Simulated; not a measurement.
Results of a calculation; reference values are marked as such.
Question: Fm, configuration [Xe] 4f14 5d10 5f12 6s1.75 6p6 7s2 6f0.25 (fractional occupations, a model configuration). Level of theory: Dirac Kohn-Sham, LDA (Slater exchange, Perdew-Wang correlation), spin-unpolarised, spherical densities, point nucleus; open shells fill j = l - 1/2 first (a radial shooting solver on a logarithmic mesh with Libxc functionals).

Spin-orbit splittings of the eigenvalues, e(l+1/2) - e(l-1/2), with zeta = 2 splitting/(2l+1) and mean radii in bohr:

shell  occ.  splitting (eV)  zeta (eV)  <r> j=l-1/2  <r> j=l+1/2
2p        6            5850       3900      0.03950      0.05090
3p        6            1377      918.3       0.1208       0.1412
3d       10           264.3      105.7       0.1211       0.1270
4p        6           374.2      249.5       0.2760       0.3150
4d       10               ?          ?       0.3086       0.3197
4f       14           18.42      5.262       0.3023       0.3076
5p        6           97.50      65.00       0.5836       0.6659
5d       10           14.37      5.747       0.7280       0.7563
5f       12           1.974     0.5640        1.096        1.143
6p        6           14.87      9.913        1.397        1.687
6d        0          0.5368     0.2147        3.144        3.475
6f     0.25       9.013e-08  2.575e-08        39.54        39.54
7p        0          0.8512     0.5674        4.788        5.782

Estimate the 4d splitting.

Answer: 66.30 eV (zeta = 26.52 eV).

The calculation behind this took 0.55 s (wall time) on one thread (processor not recorded).
